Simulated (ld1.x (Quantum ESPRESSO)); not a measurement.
Pseudopotential generation for selenium (Se): ultrasoft, PBEsol, scalar-relativistic.

```json
{"Element": "selenium", "Generator": "ld1.x (Quantum ESPRESSO) 7.5", "Type": "ultrasoft", "Functional": "PBEsol", "Relativity": "scalar-relativistic", "Frozen core": "[Ar] 3d10", "Valence charge": "6", "Reference configuration": "4s2 4p3 (charge +1)", "Partial waves": "4s (bound): rcut 0.50, rcutus 0.55 bohr; 4s channel at -0.3 Ry: rcut 0.50, rcutus 0.55 bohr; 4p (bound): rcut 1.25, rcutus 1.65 bohr; 4p channel at 1.25 Ry: rcut 1.25, rcutus 1.65 bohr; 4d channel at -0.05 Ry: rcut 1.20, rcutus 1.35 bohr; 4d channel at 2.1 Ry: rcut 1.20, rcutus 1.35 bohr", "Local potential": "all-electron potential smoothed inside 0.85 bohr (lloc = -2)", "Core correction": "none", "Augmentation charge": "PSQ, radius 0.40 bohr"}
```

All-electron outer shells of the reference configuration (PBEsol, scalar-relativistic, ld1.x):

```tsv
shell	level (eV)	outermost node (bohr)	outermost maximum (bohr)
4s	-26.88	0.70	1.49
4p	-15.42	0.74	1.75
```

Task: Does this generation succeed?

Result: No. ld1.x (Quantum ESPRESSO) 7.5 stopped with "chargeps: negative rho": the pseudo-density turned negative during the self-consistent test, most likely because a state had been found with a wrong node count and its wave set to zero before. The 4s radius of 0.55 bohr lies inside the outermost node of the all-electron wave at 0.70 bohr. Before that it printed "Warning: n=1, l=0 expected 0 nodes, found 1".

Time and hardware: the run behind this lasted 0.42 s of wall time on one thread (processor not recorded).
